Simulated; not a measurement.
Reactions of CH$_{3}$BClF (`BC(F)Cl`).

Computed with an electronic-structure code on PBE0-D4/def2-TZVP structures; ΔE is electronic, products minus reactants. CBS: MP2 limit from def2 TZ/QZ plus the TZ coupled-cluster correction, frozen cores. This one scheme is used for every species. For Ge outer-core shells are correlated without core-valence functions, which leaves a few kJ/mol of doubt a bond. Scalar relativity is left out up to krypton. Each species was taken in one conformer, which may not be the lowest. Close contacts that the SMILES don't draw, and that count in the energies: Cl···B 2.15 Å in `BC(F)Cl`.

Problem. Order these by ΔE at CCSD(T)/CBS, lowest first. (Estimate.)
A. `BC(F)Cl` + `C[SiH2]F` → `C[Si@H](F)[C@@H](F)Cl` + BH₃
B. `BC(F)Cl` + `C[SiH3]` → `BC(F)C[SiH3]` + HCl
C. `BC(F)Cl` + `C#CN` → `BC#CN` + `FCCl`
D. `BC(F)Cl` + `C=CSC` → `BC(=C)SC` + `FCCl`
E. `BC(F)Cl` + `[OH][GeH3]` → `[BH2][GeH2][OH]` + `FCCl`
F. `BC(F)Cl` + `FC1N[SiH2]1` → `BN1[SiH2]C1F` + `FCCl`
G. `BC(F)Cl` + `BO` → `BC(Cl)BO` + H–F
H. `BC(F)Cl` + `CC(O)[SiH3]` → `BOC(C)[SiH3]` + `FCCl`

Solution. H (-1.47 eV), F (-1.28 eV), G (-1.18 eV), C (-0.77 eV), D (-0.17 eV), B (-0.07 eV), E (+0.20 eV), A (+0.29 eV).

Largest T1 diagnostic: 0.015, for `BC#CN`.

Wall times of runs on species here (2 to 14 atoms): PBE0-D4/def2-TZVP relaxation (20 runs), 0.65 to 96 s each; PBE0-D4/def2-TZVP vibrational analysis (16 runs), 1.2 s to 5.4 min each. They ran on 2 to 4 threads of various AMD EPYC, Arm Neoverse and Intel Xeon processors (where recorded). Some hosts were shared with other jobs. The program was a development build.
